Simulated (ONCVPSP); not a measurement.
## PBE ONCV dataset for radium, scalar-relativistic all-electron reference.

Ra, optimised norm-conserving Vanderbilt (ONCV), made with ONCVPSP 4.0.1 (PBE, scalar-relativistic). Core [Xe] 4f14 5d10, reference 6s2 6p6 7s2. Waves: 6s+7s: rc 2.35 bohr, ncon 4, nbas 7, qcut 5.8 1/bohr, 2 projectors; 6p: rc 2.45 bohr, ncon 3, nbas 6, qcut 3.5 1/bohr, 2 projectors, debl 1.7 Ha; d scattering state at 0.14 Ha: rc 2.15 bohr, ncon 3, nbas 8, qcut 5 1/bohr, 1 projector; f scattering state at 0.13 Ha: rc 2.15 bohr, ncon 4, nbas 7, qcut 5.2 1/bohr, local. Local part: the f channel. Core correction: none.

All-electron outer shells of the reference configuration (PBE, scalar-relativistic, ld1.x):

```tsv
shell	level (eV)	outermost node (bohr)	outermost maximum (bohr)
6s	-34.97	0.86	1.53
6p	-16.58	0.98	1.84
7s	-3.28	2.00	4.10
```

Task: Does the generator finish with these settings?

Result: No. ONCVPSP 4.0.1 stopped with "ERROR pspot: first pseudo wave function has node, program will stop": the optimised pseudo-wave of the first projector has a node, so the radial equation cannot be inverted for a potential. It happened in the s channel.

Time and hardware: the ONCVPSP run behind this lasted 0.29 s of wall time on one thread (processor not recorded).
